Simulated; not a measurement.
The numbers below are computed, except where a source is named.
Fl, configuration [Rn] 5f14 6d10 7s2 7p1 7d1 (a chosen configuration; the ground configuration is not known). Level of theory: scalar-relativistic Kohn-Sham, LDA (Slater exchange, VWN5 correlation), spin-polarised, spherical densities, point nucleus; open shells are filled with parallel spins first (spin-orbit coupling, left out, can overturn this in heavy ions) (a radial shooting solver on a logarithmic mesh with Libxc functionals).

Local quantities along the radius. ELF = 1/(1 + alpha^2) is the electron localisation function; alpha = (tau - tau_W)/tau_unif compares the Pauli kinetic energy density with that of the uniform gas (summed over spins); r v_xc is r times the local exchange-correlation potential of spin up (hartree bohr); s = |grad rho|/(2 (3 pi^2)^(1/3) rho^(4/3)) is the reduced gradient. tau is taken from the large components.

r (bohr)     ELF    alpha   r v_xc       s
0.0009044  1.000  0.01521  -0.1720   1.031
0.001286   1.000  0.02174  -0.2136  0.9002
0.001843   0.999  0.03359  -0.2629  0.8137
0.002642   0.997  0.05714  -0.3174  0.7700
0.003787   0.988   0.1105  -0.3730  0.7665
0.005385   0.944   0.2439  -0.4224  0.7946
0.007718   0.727   0.6126  -0.4627  0.8114
0.01106    0.378    1.284  -0.5041  0.6684
0.01586    0.394    1.240  -0.5883  0.3639
0.02255    0.681   0.6845  -0.7237  0.2954
0.03232    0.737   0.5978  -0.8429  0.4207
0.04632    0.422    1.171  -0.8940  0.4542
0.06639    0.466    1.071   -1.027  0.1992
0.0944     0.692   0.6679   -1.209  0.3135
0.1353     0.365    1.318   -1.227  0.3619
0.1939     0.614   0.7924   -1.425  0.1841
0.278      0.567   0.8743   -1.445  0.4776
0.3953     0.372    1.300   -1.369  0.2339
0.5665     0.634   0.7592   -1.521  0.3481
0.812      0.435    1.140   -1.398  0.4695
1.164      0.553   0.8993   -1.318  0.4788
1.668      0.532   0.9372   -1.189  0.6800
2.372      0.413    1.192  -0.9901   1.077
3.4        0.199    2.006  -0.7642   1.704
4.873      0.057    4.060  -0.6131   1.623
6.985      0.053    4.224  -0.6108   1.011
9.932      0.063    3.855  -0.6158   1.556
14.24      0.021    6.877  -0.4775   3.738
20.41      0.001    30.49  -0.2424   12.54

On this mesh the ELF has minima near r = 0.013, 0.055, 0.14, 0.33, 0.81 bohr, which separate the shells, and maxima near 0.027 (0.75), 0.094 (0.69), 0.23 (0.70), 0.57 (0.63), 1.4 (0.57).

The calculation behind this took 0.5 s of wall time on one thread of AMD EPYC 7R43. The host was shared with other jobs, which can slow a run.
